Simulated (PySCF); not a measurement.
(HBe-mu-Me)2, C2H8Be2.
Bonds: Be1–C3, Be1–C6, C3–Be4, Be4–C6. Hydrogens: H2 on Be1; H7, H8, H9 on C3; H5 on Be4; H10, H11, H12 on C6.

A GFN2-xTB structure was refined with PBE0-D3(BJ)/def2-SVP geometry optimisation, gas phase (PySCF). Its GFN2-xTB values:

```tsv
coordinate	GFN2-xTB
Be1–H2	1.303 Å
Be1–C3	1.914 Å
C3–H7	1.094 Å
C3–H8	1.087 Å
Be4–C6	1.915 Å
Be1–C3–Be4	62.1°
Be1–C3–H7	85.0°
Be1–C3–H8	114.9°
Be1–C3–H9	136.2°
H2–Be1–C3	125.3°
C3–Be1–C6	109.3°
H7–C3–H8	104.7°
H7–C3–H9	103.0°
Be1–C3–Be4–C6	32°
C3–Be1–C6–Be4	32°
C3–Be4–C6–Be1	-32°
C6–Be1–C3–Be4	-32°
```

Task: How do these coordinates change at the PBE0-D3(BJ)/def2-SVP level?

Result: 
```tsv
coordinate	PBE0-D3(BJ)/def2-SVP (Å or °)	change
Be4–C6	1.834	-0.081
Be1–C3	1.834	-0.080
Be1–H2	1.348	+0.045
C3–H7	1.110	+0.016
C3–H8	1.099	+0.012
Be1–C3–H7	80.0	-5.0
Be1–C3–Be4	66.5	+4.4
Be1–C3–H9	133.8	-2.4
H7–C3–H8	106.5	+1.8
Be1–C3–H8	116.4	+1.5
C3–Be1–C6	107.8	-1.5
H7–C3–H9	104.2	+1.2
H2–Be1–C3	126.0	+0.7
C6–Be1–C3–Be4	-26	+6
C3–Be4–C6–Be1	-26	+6
Be1–C3–Be4–C6	26	-6
C3–Be1–C6–Be4	26	-6
```

The energy falls by 5.5 kcal/mol over 9 energy and gradient evaluations, the largest force component goes from 0.0189 to 3.0e-04 Eh/bohr, and the atoms move by 0.115 Å rms after alignment. Among the bonds, Be1–C3, Be1–C6, C3–Be4 and Be4–C6 change most and about equally (-0.081 to -0.080 Å). Bonds longer at the end by more than 0.005 Å: 8 of 12; shorter: 4. Rotational constants go from 13461, 5616, 4489 to 13402, 6285, 4760 MHz.

The run used 86 basis functions and 47 SCF cycles in all. The run took 18 s of wall time on one thread, x86-64 server, no GPU, on a shared host.

Stationary, but not proved a minimum.
